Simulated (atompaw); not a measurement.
## Pseudopotential generation for Cd: PAW (atompaw), PBE, scalar-relativistic.

- Element: cadmium (Cd)
- Generator: atompaw 4.2.0.5
- Type: PAW
- Functional: PBE
- Relativity: scalar-relativistic
- Frozen core: [Ar] 3d10 4s2
- Valence charge: 18
- Reference configuration: 4p6 4d10 5s0 5p0 (charge +2)
- Partial waves: 5s (bound, empty): rc 2.30 bohr; 5s channel at -1.05 Ry: rc 2.30 bohr; 4p (bound): rc 1.40 bohr; 5p (bound, empty): rc 1.50 bohr; 4d (bound): rc 2.00 bohr; 4d channel at -1.4 Ry: rc 2.30 bohr
- Local potential: troulliermartins scheme with l = 3 at 1 Ry, radius 1.50 bohr
- Core correction: smooth core density matched at 2.05 bohr
- Augmentation charge: gaussian compensation charge, radius 2.05 bohr; PAW radius 2.30 bohr; waves and projectors: custom rrkj vanderbiltortho

All-electron outer shells of the reference configuration (PBE, scalar-relativistic, ld1.x):

```csv
shell,level (eV),outermost node (bohr),outermost maximum (bohr)
4s,-124.83,0.43,0.79
4p,-85.90,0.43,0.84
4d,-30.44,0.42,0.98
5s,-21.31,1.06,2.15
5p,-14.59,1.18,2.60
```

Problem. Does the generator finish with these settings?

Solution. No. atompaw 4.2.0.5 stopped with "atompaw: The overlap operator has at least one negative eigenvalue!": the overlap operator built from these waves and projectors is not positive definite.

The atompaw run behind this lasted 1.6 s of wall time on one thread (processor not recorded).
